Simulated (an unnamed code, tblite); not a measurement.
Two members of one family (Series Ni(bpy)X2), computed with the unnamed code in the gas phase; def2 core potentials for I, no spin–orbit coupling. The two geometries come from different levels. Singlets are spin-restricted. Sets without diffuse functions give affinities that are too small. Names give formal oxidation states. A dash marks a value that wasn't run or was left out as unsound. The structures are stationary points that may keep the symmetry of their start. Remarks come from the PBE and PBE0 runs and from stability tests at other levels; not every state was tested. A HOMO above zero means that the electron is unbound at that level and held by the basis, or that self-interaction error raises the level; the energy of removing that electron tells which. HOMO above LUMO (over both spins in singlets and doublets, within one spin in higher multiplets; at PBE or PBE0), or a gap under 0.15 eV within one spin, warns that the state may not be the lowest or that an electron is smeared out.

First: Ni(bpy)Br2 (singlet, charge 0, r2SCAN-D4/def2-SVP geometry).

```xyz
23

Ni   -1.961   -0.271    1.053
N    -0.389    0.817    1.210
C    -0.144    1.767    2.134
C     1.037    2.503    2.162
C     2.020    2.259    1.200
C     1.777    1.280    0.241
C     0.567    0.575    0.268
C     0.203   -0.470   -0.681
C     1.015   -0.895   -1.738
C     0.563   -1.903   -2.586
C    -0.697   -2.454   -2.345
C    -1.457   -1.986   -1.277
N    -1.027   -1.012   -0.451
H    -0.947    1.918    2.864
H     1.172    3.259    2.939
H     2.958    2.820    1.195
H     2.519    1.060   -0.527
H     1.994   -0.438   -1.892
H     1.183   -2.249   -3.417
H    -1.104   -3.247   -2.978
H    -2.450   -2.384   -1.044
Br   -3.810   -1.625    0.802
Br   -3.021    0.678    2.866
```

| level | HOMO (eV) | LUMO (eV) | gap (eV) | vertical IE (eV) | vertical EA (eV) |
| --- | --- | --- | --- | --- | --- |
| PBE-D4/def2-SVP | -4.56 | -3.44 | 1.12 | – | – |
| PBE-D4/def2-TZVP | -4.86 | -3.58 | 1.28 | 7.27 | 1.59 |
| r2SCAN-D4/def2-TZVP | -5.09 | -3.58 | 1.52 | 7.36 | 1.64 |
| PBE0-D4/def2-SVP | -5.73 | -2.98 | 2.74 | – | – |
| PBE0-D4/def2-TZVP | -5.95 | -3.04 | 2.92 | – | 1.75 |

Metal–donor distances: 2 × N 1.92 Å, 2 × Br 2.30 Å. The relaxed triplet lies at -0.55 eV (PBE0-D4/def2-TZVP) to 0.26 eV (PBE-D4/def2-TZVP) from the singlet, so the order hangs on the level. Remarks: triplet lower at PBE0, restricted SCF unstable in HF, gap within one spin near zero at PBE or PBE0 (+1 doublet), spin-contaminated (⟨S²⟩ up to 1.12) (+1 doublet), HOMO above zero (-1 doublet), gap within one spin near zero at PBE or PBE0 (-1 doublet), spin-contaminated (⟨S²⟩ up to 1.02) (-1 doublet).

Second: Ni(bpy)I2 (singlet, charge 0, PBE-D4/def2-SVP geometry).

Cartesian coordinates in Å:
```
Ni -1.038 1.892 -0.525
N 0.670 1.339 0.141
C 1.675 2.143 0.561
C 2.837 1.648 1.157
C 2.986 0.264 1.332
C 1.948 -0.573 0.912
C 0.798 -0.013 0.331
C -0.366 -0.775 -0.112
C -0.439 -2.177 -0.150
C -1.596 -2.795 -0.630
C -2.655 -1.982 -1.064
C -2.526 -0.593 -0.990
N -1.412 0.015 -0.516
H 1.526 3.218 0.373
H 3.617 2.354 1.475
H 3.891 -0.157 1.794
H 2.019 -1.662 1.044
H 0.418 -2.778 0.186
H -1.669 -3.892 -0.671
H -3.587 -2.411 -1.456
H -3.341 0.088 -1.288
I -3.429 2.657 -0.650
I -0.326 4.190 -1.254
```

Question: What does the change do? Estimate second minus first.

Answer: 
```
              level  Δ HOMO (eV)  Δ LUMO (eV)  Δ gap (eV)  Δ vertical IE (eV)  Δ vertical EA (eV)
    PBE-D4/def2-SVP         0.10        -0.06       -0.16                   –                   –
   PBE-D4/def2-TZVP         0.16        -0.04       -0.20               -0.35                0.19
r2SCAN-D4/def2-TZVP         0.19        -0.03       -0.22               -0.41                0.21
   PBE0-D4/def2-SVP         0.39        -0.07       -0.46                   –                   –
  PBE0-D4/def2-TZVP         0.46        -0.04       -0.50                   –                   –
```

Metal–donor distances: 2 × N 1.91 Å, 2 × I 2.51 Å. The relaxed triplet lies at -0.68 eV (ωB97M-V/def2-TZVP) to 0.15 eV (PBE-D4/def2-TZVP) from the singlet, so the order hangs on the level. Remarks: triplet lower at PBE0, restricted SCF unstable in HF, gap within one spin near zero at PBE or PBE0 (+1 doublet), spin-contaminated (⟨S²⟩ up to 1.43) (+1 doublet), HOMO above zero (-1 doublet), spin-contaminated (⟨S²⟩ up to 1.06) (-1 doublet).

Timing: 52 timed runs behind this (inputs of 23 atoms), on 1 to 8 threads of AMD EPYC 7R13 or Intel Xeon 6975P-C, plus one NVIDIA H100 GPU for 22 of the runs. For example: PBE-D4/def2-SVP single point in the unnamed code (2 runs), 3.2 to 4.5 s each on 2 to 8 threads, plus one NVIDIA H100 GPU for one of the runs; PBE0-D4/def2-SVP single point in the unnamed code (2 runs), 6 to 6.5 s each on 2 to 8 threads, plus one NVIDIA H100 GPU for one of the runs; wB97M-V/def2-TZVP single point in the unnamed code (2 runs), 13 to 16 s each on one NVIDIA H100 GPU, with 2 threads; r2SCAN-D4/def2-TZVP single point in the unnamed code (8 runs), 7 s to 2.5 min each on 2 to 8 threads, plus one NVIDIA H100 GPU for 4 of the runs; r2SCAN-D4/def2-SVP relaxation in the unnamed code, 27 s on 8 threads; PBE-D4/def2-SVP relaxation in the unnamed code, 92 s on one NVIDIA H100 GPU, with 2 threads. The times give a sense of scale, and aren't a controlled comparison. The hosts and some GPUs were shared, so the times are rough. The unnamed code was a development build.
